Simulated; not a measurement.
All-electron atom: At9+ in [Xe] 4f14 5d8.

Method: non-relativistic Kohn-Sham, PBE, spin-polarised, spherical densities, point nucleus; open shells are filled with parallel spins first (spin-orbit coupling, left out, can overturn this in heavy ions); relativity is left out, which matters for an element this heavy; computed with a radial shooting solver on a logarithmic mesh with Libxc functionals.

Energy parts (hartree):
total: -21249.5373
kinetic: 21245.0846
electron-nucleus: -50154.8175
Hartree: 8039.8162
exchange-correlation: -379.6206

Orbitals (lengths in bohr, moments of r in powers of bohr; r(max) is where P^2 peaks; r(90%) holds 90 % of the orbital's charge):
| orbital | occ. | eigenvalue (hartree) | <r^2> | <r> | r(max) | r(90%) |
|---|---|---|---|---|---|---|
| 1s up | 1 | -3134.274 | 0.0004233 | 0.01780 | 0.01182 | 0.0316 |
| 1s down | 1 | -3134.273 | 0.0004233 | 0.01780 | 0.01182 | 0.0316 |
| 2s up | 1 | -536.9204 | 0.006544 | 0.07474 | 0.06409 | 0.114 |
| 2s down | 1 | -536.9077 | 0.006544 | 0.07474 | 0.06408 | 0.114 |
| 2p up | 3 | -518.0002 | 0.004816 | 0.06309 | 0.04965 | 0.102 |
| 2p down | 3 | -517.9904 | 0.004816 | 0.06309 | 0.04965 | 0.102 |
| 3s up | 1 | -133.8891 | 0.03998 | 0.1874 | 0.1742 | 0.273 |
| 3s down | 1 | -133.8836 | 0.03998 | 0.1874 | 0.1742 | 0.273 |
| 3p up | 3 | -124.8102 | 0.03664 | 0.1781 | 0.1635 | 0.265 |
| 3p down | 3 | -124.8047 | 0.03664 | 0.1781 | 0.1635 | 0.265 |
| 3d up | 5 | -107.8642 | 0.02797 | 0.1549 | 0.1279 | 0.239 |
| 3d down | 5 | -107.8556 | 0.02797 | 0.1549 | 0.1280 | 0.239 |
| 4s up | 1 | -34.61191 | 0.1857 | 0.4063 | 0.3843 | 0.579 |
| 4s down | 1 | -34.60293 | 0.1857 | 0.4063 | 0.3843 | 0.579 |
| 4p up | 3 | -30.56082 | 0.1884 | 0.4078 | 0.3820 | 0.588 |
| 4p down | 3 | -30.55103 | 0.1883 | 0.4077 | 0.3821 | 0.588 |
| 4d up | 5 | -23.05715 | 0.1923 | 0.4088 | 0.3716 | 0.605 |
| 4d down | 5 | -23.04512 | 0.1922 | 0.4088 | 0.3716 | 0.605 |
| 4f up | 7 | -12.80499 | 0.1969 | 0.4084 | 0.3231 | 0.639 |
| 4f down | 7 | -12.79126 | 0.1965 | 0.4080 | 0.3231 | 0.638 |
| 5s up | 1 | -10.06435 | 0.8381 | 0.8671 | 0.8162 | 1.22 |
| 5s down | 1 | -9.99645 | 0.8369 | 0.8663 | 0.8152 | 1.22 |
| 5p up | 3 | -8.60436 | 0.9315 | 0.9124 | 0.8495 | 1.30 |
| 5p down | 3 | -8.53464 | 0.9309 | 0.9120 | 0.8484 | 1.30 |
| 5d up | 5 | -6.11100 | 1.211 | 1.036 | 0.9376 | 1.50 |
| 5d down | 3 | -6.04079 | 1.215 | 1.037 | 0.9368 | 1.50 |

The highest occupied level is 5d down at -164.38 eV. For comparison, the ionisation energy in NIST's Atomic Spectra Database is 169 eV (theoretical). In exact Kohn-Sham theory the highest level is minus the ionisation energy, but local and semilocal functionals leave it too shallow, through self-interaction and a potential that decays too fast; potentials with the right tail come closer. The electron density at the nucleus is 4.419e+05 e/bohr^3. Summed over all electrons, <r^2> = 23.76 bohr^2, which gives a Langevin (diamagnetic) susceptibility term of -18.8 x 10^-6 cm^3/mol. The density falls to 0.001 e/bohr^3 at r = 2.41 bohr. Virial ratio -V/T = 2.00021.

Timing: the run behind this took 0.29 s of wall time on one thread (processor not recorded).
